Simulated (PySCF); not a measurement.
Isomers of C5H4FN, one conformer each; single-point electronic energies without zero-point terms and without any empirical dispersion term.

Level: wB97X-D/pcSseg-2 in PySCF, non-relativistic, each on one gas-phase PBE0-D3(BJ)/def2-TZVP geometry that isn't relaxed in the solvent. The solvent is an IEF-PCM continuum (cavity from Bondi-type radii × 1.2). The model holds no explicit solvent molecules, cavitation or dispersion.

```tsv
isomer	relative energy, gas (kcal/mol)	dipole (D)
`Fc1ccccn1`	0.0	3.36
`Fc1ccncc1`	4.9	0.81
`Fc1cccnc1`	7.0	2.09
```

Q: How do the relative energies look in chloroform (ε = 4.711)?

A: 
| isomer | relative energy, solvent (kcal/mol) | E(solvent) − E(gas) (kcal/mol) | dipole in solvent (D) |
| --- | --- | --- | --- |
| `Fc1ccccn1` | 0.0 | -3.6 | 4.18 |
| `Fc1ccncc1` | 5.1 | -3.4 | 1.14 |
| `Fc1cccnc1` | 7.3 | -3.3 | 2.64 |

The order is unchanged. `Fc1ccccn1` gains most from the continuum, and it has the largest gas-phase dipole. The gains span 0.3 kcal/mol, the gas-phase energies 7.0 kcal/mol.

Cost: 6 timed runs behind this (wB97X-D/pcSseg-2 NMR shielding; inputs of 11 atoms) took 34 s to 2.2 min of wall time each (median 39 s), on 1 to 2 threads of various Arm Neoverse and Intel Xeon processors. The hosts were shared with other jobs, which can slow a run.
